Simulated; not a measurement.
No V, configuration [Rn] 5f12.

Calculated with a radial shooting solver on a logarithmic mesh with Libxc functionals: Dirac Kohn-Sham, LDA (Slater exchange, Perdew-Wang correlation), spin-unpolarised, spherical densities, finite nucleus; open shells fill j = l - 1/2 first; Fermi nuclear charge, rms radius 5.9 fm (estimated from 0.836 A^(1/3) + 0.57 fm).

Energy parts (eV):
part                       energy
total                  -999709.46
kinetic                1305190.36
electron-nucleus      -2652375.17
Hartree                 362812.51
exchange-correlation    -15337.16

Orbitals (lengths in bohr, moments of r in powers of bohr; r(90%) holds 90 % of the orbital's charge):
orbital  occ.  eigenvalue (eV)  r(90%)
1s1/2       2        -149411.2  0.0218
2s1/2       2        -29106.79  0.0765
2p1/2       2        -28229.37  0.0654
2p3/2       4        -21750.29  0.0810
3s1/2       2        -7613.900   0.186
3p1/2       2        -7199.041   0.178
3p3/2       4        -5666.622   0.207
3d3/2       4        -5011.337   0.184
3d5/2       6        -4721.401   0.191
4s1/2       2        -2083.553   0.387
4p1/2       2        -1888.150   0.387
4p3/2       4        -1468.176   0.442
4d3/2       4        -1159.355   0.442
4d5/2       6        -1085.675   0.458
4f5/2       6        -678.3375   0.448
4f7/2       8        -657.6180   0.455
5s1/2       2        -519.9520   0.769
5p1/2       2        -437.7040   0.796
5p3/2       4        -326.1569   0.913
5d3/2       4        -205.5959    1.01
5d5/2       6        -189.1467    1.05
5f5/2       6         -55.1411    1.51
5f7/2       6         -52.5464    1.55
6s1/2       2        -110.1427    1.67
6p1/2       2         -84.4666    1.85
6p3/2       4         -65.5268    2.19

The highest occupied level is 5f7/2 at -52.546 eV. The electron density at the nucleus is 1.443e+07 e/bohr^3. The density falls to 0.001 e/bohr^3 at r = 3.11 bohr. For comparison, the ionisation energy in NIST's Atomic Spectra Database is 60 eV (theoretical). In exact Kohn-Sham theory the highest level is minus the ionisation energy, but local and semilocal functionals leave it too shallow, through self-interaction and a potential that decays too fast; potentials with the right tail come closer. Summed over all electrons, <r^2> = 43.66 bohr^2, which gives a Langevin (diamagnetic) susceptibility term of -34.6 x 10^-6 cm^3/mol.

Beside tabulated values, note that spin-unpolarised runs miss the spin-polarisation part of the exchange energy of open shells.

Time and hardware: the calculation behind this needed 0.22 s of wall time on one thread (processor not recorded).
